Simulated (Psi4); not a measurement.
C$_{3}$H$_{9}$In, charge -1, doublet, at a GFN2-xTB geometry (such geometries of metal compounds can be far from the true shape) (a state made from the parent by changing its charge; the spin is typed, not shown lowest) (all electrons, no relativity) (a gas-phase anion, which may not be bound at this level).

Psi4 was given this input:
```
memory 2 GB

molecule mol {
-1 2
  In    0.228952   -0.168076   -0.263510
  C    -1.809265   -1.275793    0.168211
  H    -2.459644   -1.350565   -0.709337
  H    -2.339481   -0.683076    0.919926
  H    -1.686030   -2.285571    0.572841
  C    -0.482777    2.024802   -0.758903
  H     0.337781    2.743988   -0.848484
  H    -1.112623    2.347803    0.075698
  H    -1.084038    2.096708   -1.670979
  C     1.164694    0.078097    1.888590
  H     2.060551    0.707246    1.905510
  H     1.420745   -0.871217    2.370051
  H     0.408171    0.567788    2.509391
}

set basis sto-3g
set reference uks
set scf_type pk
set puream true
set d_convergence 1e-8
set dft_radial_points 99
set dft_spherical_points 590

energy('bhhlyp')
print_variables()
```

**Question.** Predict the number of basis functions from BHHLYP/STO-3G (Psi4).

**Answer.** 51

**Question.** What total energy does BHHLYP/STO-3G give?

**Answer.** -5803.1354 Eh

**Question.** What nuclear repulsion energy does BHHLYP/STO-3G give?

**Answer.** 338.9396 Eh

**Question.** Predict the <S^2> from BHHLYP/STO-3G.

**Answer.** 0.751

A gas-phase anion may not be bound at this level; its values then depend on the basis.

These values belong to the state on which the SCF converged, which isn't shown to be the lowest.

**Question.** Roughly what does it cost on one core?

**Answer.** around 30 core-seconds (rough).
